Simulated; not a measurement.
Results of a calculation; reference values are marked as such.
Sg III, configuration [Rn] 5f14 6d3 7p1 (not the ground configuration). Level of theory: scalar-relativistic Kohn-Sham, r2SCAN, spin-polarised, spherical densities, finite nucleus; open shells are filled with parallel spins first (spin-orbit coupling, left out, can overturn this in heavy ions); meta-GGA in the generalised Kohn-Sham scheme; Fermi nuclear charge, rms radius 5.97 fm (estimated from 0.836 A^(1/3) + 0.57 fm) (a radial shooting solver on a logarithmic mesh with Libxc functionals).

Unscreened Slater integrals over Kohn-Sham orbitals (cm^-1). They are taken over the spin-up orbitals.

F0(7p,7p): 56639
F2(7p,7p): 31493
F0(7p,6d): 66929
F2(7p,6d): 26161
G1(7p,6d): 14528
G3(7p,6d): 11372
F0(7p,5f): 73208
F2(7p,5f): 11542
G2(7p,5f): 2944.2
G4(7p,5f): 2645.7
F0(7p,6p): 70550
F2(7p,6p): 18200
G0(7p,6p): 3198.7
G2(7p,6p): 4487.2
F0(6d,6d): 98181
F2(6d,6d): 52242
F4(6d,6d): 34827
F0(6d,5f): 122860
F2(6d,5f): 36319
F4(6d,5f): 18190
G1(6d,5f): 14947
G3(6d,5f): 12439
G5(6d,5f): 9737.7
F0(6d,6p): 113960
F2(6d,6p): 54797
G1(6d,6p): 60561
G3(6d,6p): 38017
F0(5f,5f): 230550
F2(5f,5f): 115910
F4(5f,5f): 76491
F6(5f,5f): 56513
F0(5f,6p): 168240
F2(5f,6p): 69409
G2(5f,6p): 38135
G4(5f,6p): 29276
F0(6p,6p): 144540
F2(6p,6p): 79232

Derived for the open shells (J is the average intra-shell exchange parameter used in DFT+U). 6d: Racah B = F2/49 - 5 F4/441 = 671.3 cm^-1, C = 35 F4/441 = 2764 cm^-1, C/B = 4.12, F4/F2 = 0.667, J = (F2 + F4)/14 = 6219 cm^-1. 7p: J = F2/5 = 6299 cm^-1.

Timing: the run behind this took 0.43 s of wall time on one thread (processor not recorded).
